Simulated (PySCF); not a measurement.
Here is a job for PySCF.
```python
from pyscf import gto, scf, dft

mol = gto.Mole()
mol.atom = '''
    F     1.54731953   -0.15245928    0.26101946
    Si   -0.00000000    0.00000000    0.00000000
    F    -0.32583460    1.49808438   -0.36762443
    F    -0.79475106   -0.40706562    1.29932330
    F    -0.42673386   -0.93855948   -1.19271834
'''
mol.basis = '3-21g'
mol.charge = 1
mol.spin = 1
mol.verbose = 3
mol.build()

mf = dft.UKS(mol)
mf.xc = 'mn15'
mf.kernel()
```

Task: What number of basis functions does MN15/3-21G run with PySCF give?

Result: 49

Task: Predict the nuclear repulsion energy from MN15/3-21G.

Result: 269.0622 Eh

Task: What is the computed <S^2> (MN15/3-21G)?

Result: 0.754

Task: Give the total energy at the level MN15/3-21G.

Result: -683.8160 Eh

These values belong to the state on which the SCF converged, which isn't shown to be the lowest.
